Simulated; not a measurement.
A set of 12 reactions (redistribution), with CCSD(T)/CBS values in kJ/mol:

| reaction | ΔE |
| --- | --- |
| `NC[SiH2][GeH3]` + `BC=S` → `S=[CH][GeH3]` + `B[SiH2]CN` | 84.0 |
| `[SiH3][SiH2]CS` + `C[S][SbH2]` → `SC[SiH2][SbH2]` + `CS[SiH3]` | -51.6 |
| `C[SiH2][SiH2]F` + `BC(=C)C` → `C=C(C)[SiH2]F` + `B[SiH2]C` | 34.4 |
| `C[B]([SiH3])[SnH3]` + `ClBBr` → `[Br][SnH3]` + `CB([SiH3])BCl` | -21.4 |
| `[SiH3][GeH2][SiH2][GeH2][SiH3]` + `[F][GaH2]` → `[SiH3][GeH2][GaH2]` + `F[SiH2][GeH2][SiH3]` | -34.2 |
| `[SiH3][SnH]([Cl])[Cl]` + `CO[SiH2][SiH3]` → `[SiH3][SnH2][Cl]` + `CO[SiH]([SiH3])Cl` | -14.9 |
| `OC[BH][AlH][SH]` + `F[SiH](Cl)Cl` → `OC[BH][AlH2]` + `F[Si](S)(Cl)Cl` | 73.7 |
| `[OH][GeH2][CH2][SiH3]` + `OB(Cl)O[SiH3]` → `OB([SiH3])O[SiH3]` + `[OH][GeH2][CH2]Cl` | 182.7 |
| `[CH3][InH][Cl]` + `C[SiH]1[SiH2]B1N` → `[CH3][In]([NH2])[Cl]` + `C[SiH]1B[SiH2]1` | 75.5 |
| `C[O][GeH]([Cl])[O][SiH3]` + `C[CH2][AlH][SeH]` → `C[O][GeH]([Cl])[SeH]` + `C[CH2][AlH][O][SiH3]` | -37.1 |
| `C[N](C)[Ga]([F])[SH]` + `COB(F)F` → `C[O][Ga]([F])[SH]` + `CN(C)B(F)F` | 1.0 |
| `O[SiH2][O][AlH2]` + `C=C[SiH2]Br` → `O[SiH2][SiH2]Br` + `C=C[O][AlH2]` | 209.6 |

Computed with an electronic-structure code on PBE0-D4/def2-TZVP structures; ΔE is electronic, products minus reactants. CCSD(T)/CBS adds triple-zeta CCSD(T) − MP2 to the extrapolated MP2 energy (def2 sets, frozen cores). This one scheme is used for every species. DFT in def2-TZVPP. B3LYP here is the variant with VWN-RPA as its local correlation; programs differ in this. Elements past krypton have def2 core potentials. For Br, Ga, Ge, In, Sb, Se, Sn outer-core shells are correlated without core-valence functions, which leaves a few kJ/mol of doubt a bond. Scalar relativity is left out up to krypton. Each species was taken in one conformer, which may not be the lowest. Close contacts that the SMILES don't draw, and that count in the energies: S···B 2.17 Å in `BC=S`; B···O 1.69 Å in `OC[BH][AlH][SH]`.

**Question.** Give the mean, mean absolute and largest difference (level minus CCSD(T)/CBS, kJ/mol) for: PBE-D4, r2SCAN-D4, B3LYP-D4, ωB97M-V, PBE, r2SCAN, PBE0, B3LYP, SCS-MP2/def2-TZVPP, CCSD/def2-TZVPP, MP2/def2-QZVPP, HF/CBS(def2), MP2/CBS(def2), CCSD/CBS(def2). (An estimate is asked.)

**Answer.** Computed: 
| level | mean | mean absolute | largest |
| --- | --- | --- | --- |
| PBE-D4 | 0.3 | 11.7 | -42.4 |
| r2SCAN-D4 | 1.2 | 7.1 | 19.2 |
| B3LYP-D4 | -1.8 | 7.2 | -15.6 |
| ωB97M-V | -0.3 | 4.1 | 13.0 |
| PBE | -0.7 | 11.3 | -41.7 |
| r2SCAN | 0.9 | 6.9 | 18.6 |
| PBE0 | -0.3 | 8.3 | -28.0 |
| B3LYP | -3.2 | 8.6 | 15.9 |
| SCS-MP2/def2-TZVPP | 0.6 | 3.8 | 10.1 |
| CCSD/def2-TZVPP | -0.2 | 3.2 | 10.8 |
| MP2/def2-QZVPP | 2.2 | 5.7 | 12.4 |
| HF/CBS(def2) | -4.8 | 16.6 | -38.4 |
| MP2/CBS(def2) | 1.8 | 5.4 | 12.2 |
| CCSD/CBS(def2) | -1.2 | 3.2 | -7.4 |

The largest T1 diagnostic in the set is 0.021, for `BC=S` (customary mark 0.02).

CCSD(T)/CBS is a level of theory with its own doubt, and the functionals carry their triple-zeta basis error, so these figures describe this set and don't rank the functionals.

Wall-clock times of runs on species here (4 to 17 atoms): PBE-D4/def2-TZVPP single point (48 runs), 0.8 to 8 s each on 2 to 4 threads, plus one NVIDIA H100 GPU for 3 of the runs; B3LYP-D4/def2-TZVPP single point (48 runs), 1.1 to 14 s each on 2 to 4 threads, plus one NVIDIA H100 GPU for 3 of the runs; B97M-V/def2-TZVPP single point (35 runs), 2.1 to 25 s each on 2 to 4 threads, plus one NVIDIA H100 GPU for one of the runs; MP2/def2-QZVPP single point (45 runs), 3.7 to 46 s each on 2 to 4 threads, plus one NVIDIA H100 GPU for 6 of the runs; PBE0-D4/def2-TZVP relaxation (48 runs), 6.5 s to 2 min each on 2 to 4 threads, plus one NVIDIA H100 GPU for 6 of the runs; PBE0-D4/def2-TZVP vibrational analysis (33 runs), 20 s to 3.7 min each on 2 to 4 threads, plus one NVIDIA H100 GPU for 2 of the runs. They ran on various AMD EPYC, Arm Neoverse and Intel Xeon processors (where recorded). Some hosts and some GPUs were shared with other jobs. The program was a development build.
